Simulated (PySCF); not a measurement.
## Predicted spectroscopic data

Rapidly exchanging positions averaged, non-relativistic, a single conformation, no solvent model. Structure optimised with GFN2-xTB; σ from GIAO-PBE0/pcSseg-1; PySCF.

δ = σ(ref) − σ, references computed at the same level: $^{1}$H, $^{13}$C vs TMS. Where no couplings were computed, multiplicities follow the n + 1 count of equivalent neighbours, and m marks all less simple cases (inequivalent or close neighbours, rings, F or P nearby). Shifts are as computed. Against solution values, carbons near 30 ppm lie about +3 ppm off and those near 130 ppm about +5 ppm; carbons on Cl a further +6 ppm. Of 1211 compounds with measured shifts, 218 miss one by over three times the rms of a fit or turn the order of signals round; such compounds aren't used in these exercises. Carbons bonded to Cl come out too deshielded.

Compound 1 (C$_{8}$H$_{8}$N$_{2}$). $^{1}$H NMR (400 MHz, computed): δ 7.59 (m, 1H), 6.76 (m, 1H), 6.21 (m, 1H), 5.67 (m, 1H), 5.50 (m, 1H), 4.95 (d, 2H), 3.29 (s, 1H). $^{13}$C{$^{1}$H} NMR (computed): δ 144.0 (CH), 142.1 (CH), 127.6 (C), 124.8 (CH2), 120.3 (CH), 96.4 (CH), 78.1 (C), 57.5 (CH2). Structure: SMILES C#Cc1ccnn1CC=C.

Compound 2 (C$_{6}$H$_{11}$ClOSi). $^{1}$H NMR (400 MHz, computed): δ 5.50 (m, 1H), 5.35 (m, 1H), 4.58 (t, 2H), 3.23 (s, 2H), 3.21 (t, 2H), 1.79 (s, 3H). $^{13}$C{$^{1}$H} NMR (computed): δ 239.7 (C), 144.1 (C), 124.7 (CH2), 62.7 (CH2), 28.6 (CH2), 23.1 (CH3). Structure: `C=C(C)CC(=O)[SiH2]CCl`.

Of two timed runs behind this (PBE0/pcSseg-1 NMR shielding; inputs of 18 to 20 atoms), the shorter needed 78 s of wall time and the longer 1.8 min, on one thread of Arm Neoverse V1 (where recorded). Some hosts were shared, so the times are rough.
